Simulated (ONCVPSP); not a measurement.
Cutoff test, Ca, ONCV

```
Element                 : Ca (Z = 20)
Generator               : ONCVPSP 4.0.1
Type                    : optimised norm-conserving Vanderbilt (ONCV)
Functional              : LDA (Perdew-Zunger)
Relativity              : scalar-relativistic
Frozen core             : [Ne]
Valence charge          : 10
Reference configuration : 3s2 3p6 4s1 4p1
Partial waves           : 3s+4s: rc 2.25 bohr, ncon 4, nbas 8, qcut 5.7 1/bohr, 2 projectors; 3p+4p: rc 2.50 bohr, ncon 5, nbas 8, qcut 5 1/bohr, 2 projectors; d scattering state at 0.31 Ha: rc 2.65 bohr, ncon 3, nbas 6, qcut 3.4 1/bohr, 1 projector
Local potential         : polynomial inside 1.55 bohr (lpopt 5, dvloc0 0 Ha)
Core correction         : Teter function, fcfact 3.75, rcfact 1.4
```

In the d channel the program set the typed energies aside and used -0.119 Ha.

Question: For each optimised wave give the share of its norm inside rc, the residual kinetic energy above qcut (Ha) and the cutoffs (Ha) for errors of 10, 1, 0.1 and 0.01 mHa per electron.

Answer:

| wave | norm inside rc | residual KE | 10 mHa | 1 mHa | 0.1 mHa | 0.01 mHa |
| --- | --- | --- | --- | --- | --- | --- |
| 3s | 0.980 | 1.1e-07 | 4.1 | 5.5 | 7.9 | 12.3 |
| 4s | 0.094 | 7.1e-07 | 3.1 | 4.7 | 10.4 | 13.4 |
| 3p | 0.974 | 1.4e-04 | 8.6 | 10.8 | 14.3 | 29.1 |
| 4p | 0.053 | 3.3e-05 | 5.9 | 8.9 | 11.4 | 16.0 |
| d projector 1 | 0.729 | 2.1e-02 | 8.2 | 20.2 | 40.5 | 92.0 |

The occupied waves need 11 Ha and 14 Ha for 1 and 0.1 mHa.

Run time: the ONCVPSP run behind this took 3 s (wall time) on one thread (processor not recorded).
